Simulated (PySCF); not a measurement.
Two species compared at the same levels of theory.

First species: C9H11N.
SMILES: `c1ccc(C2CCC2)nc1`

Second species: C₂H₁₁GeNSi.
SMILES: `CCN[SiH2][GeH3]`

Levels: PBE0/def2-SVPD for dipole moment, HOMO energy, LUMO energy, HOMO–LUMO gap, static isotropic polarisability and electronic spatial extent ⟨r²⟩ about the centre of nuclear charge; TDDFT PBE0/def2-SVPD for lowest singlet excitation; PBE0-D3(BJ)/def2-SVP for rotational constant A and rotational constant C. Geometries: PBE0-D3(BJ)/def2-SVP. Each species is one conformer at its optimised geometry, gas phase, non-relativistic unless stated. Electronic properties by PySCF.

The conformers computed, where there is a choice (atom-mapped SMILES and torsion angles):
- `[cH:1]1[cH:2][cH:3][c:4]([CH:5]2[CH2:6][CH2:7][CH2:8]2)[n:9][cH:10]1`: C3–C4–C5–C6 -127°
- `[CH3:1][CH2:2][NH:3][SiH2:4][GeH3:5]`: C1–C2–N3–Si4 83°, C2–N3–Si4–Ge5 49°

Values for the first species:

```
Dipole moment                                                     : 1.77 D
HOMO energy                                                       : -7.27 eV
LUMO energy                                                       : -0.83 eV
HOMO–LUMO gap                                                     : 6.44 eV
Lowest singlet excitation                                         : 4.80 eV
Static isotropic polarisability                                   : 109.0 au
Electronic spatial extent ⟨r²⟩ about the centre of nuclear charge : 1597 bohr²
Rotational constant A                                             : 3.710 GHz
Rotational constant C                                             : 0.754 GHz
```

(1) Estimate the same properties for the second species, and the change in each.

Results:

(1) 
| property | first | second | second less first |
| --- | --- | --- | --- |
| dipole moment | 1.77 D | 1.55 D | -0.22 D |
| HOMO energy | -7.27 eV | -6.76 eV | +0.51 eV |
| LUMO energy | -0.83 eV | 0.07 eV | +0.90 eV |
| HOMO–LUMO gap | 6.44 eV | 6.83 eV | +0.39 eV |
| lowest singlet excitation | 4.80 eV | 5.49 eV | +0.69 eV |
| static isotropic polarisability | 109.0 au | 96.8 au | -12.2 au |
| electronic spatial extent ⟨r²⟩ about the centre of nuclear charge | 1597 bohr² | 1266 bohr² | -331 bohr² |
| rotational constant A | 3.710 GHz | 4.165 GHz | +0.455 GHz |
| rotational constant C | 0.754 GHz | 0.929 GHz | +0.175 GHz |

On the first: S1 lies 1.64 eV below the HOMO–LUMO gap.

On the second: S1 lies 1.34 eV below the HOMO–LUMO gap; its leading configuration is HOMO→LUMO, weight 0.98. No computed singlet falls in the visible range (750 to 380 nm, 1.65 to 3.26 eV); S1 lies 2.23 eV above its blue end. The calculation is non-relativistic and has no spin–orbit coupling, an omission that weighs most on germanium.

Wall times with 16 to 21 atoms in the input: PBE0-D3(BJ)/def2-SVP geometry optimisation (2 runs), 2 to 2.6 min each; TDDFT PBE0/def2-SVPD (2 runs), 43 s to 7 min each. They ran on one thread (processor not recorded). This isn't a like-for-like benchmark.
